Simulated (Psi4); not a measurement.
Ag (SMILES [Ag+]), charge +1, singlet (core potentials on Ag).

Here is a job for Psi4.
```
memory 2 GB

molecule mol {
1 1
Ag    0.000000    0.000000    0.000000
}

set {
  basis def2-tzvpd
  reference rks
}

energy('cam-b3lyp')
print_variables()
```

Problem. What does this run give for the total energy, number of basis functions?

Solution. 
| Item | Result |
|---|---|
| total energy | -146.6520 Eh |
| number of basis functions | 40 |
